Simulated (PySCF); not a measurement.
The aim was a calculation of CS2, charge +1, doublet (typed; the unrestricted solution is spin-contaminated), geometry from GFN2-xTB (a state made from the parent by changing its charge; the spin is typed, not shown lowest) with CCSD/6-31G run with PySCF.

Input for PySCF:
```python
from pyscf import gto, scf, cc

mol = gto.Mole()
mol.atom = '''
    S    -0.000000   -0.000000   -1.559634
    C     0.000000    0.000000    0.000000
    S     0.000000    0.000000    1.559634
'''
mol.basis = '6-31g'
mol.charge = 2
mol.spin = 1
mol.verbose = 4
mol.build()

mf = scf.UHF(mol)
mf.kernel()

mycc = cc.CCSD(mf)
mycc.kernel()
print('E(CCSD) = %.10f' % mycc.e_tot)
mf.analyze()
```

It wrote (shortened):

```
Traceback (most recent call last):
  File "input.py", line 13, in <module>
  File "site-packages/pyscf/gto/mole.py", line 2604, in build
  File "site-packages/pyscf/gto/mole.py", line 2392, in nelec
RuntimeError: Electron number 36 and spin 1 are not consistent
Note mol.spin = 2S = Nalpha - Nbeta, not 2S+1
```

Why isn't this the intended calculation, and what should change?

The charge was typed as 2. The program stops before any SCF cycle: `RuntimeError: Electron number 36 and spin 1 are not consistent`. Mend: charge=1.
```diff
 mol.basis = '6-31g'
-mol.charge = 2
+mol.charge = 1
 mol.spin = 1
```
The mended run converges to -832.66912 Eh.
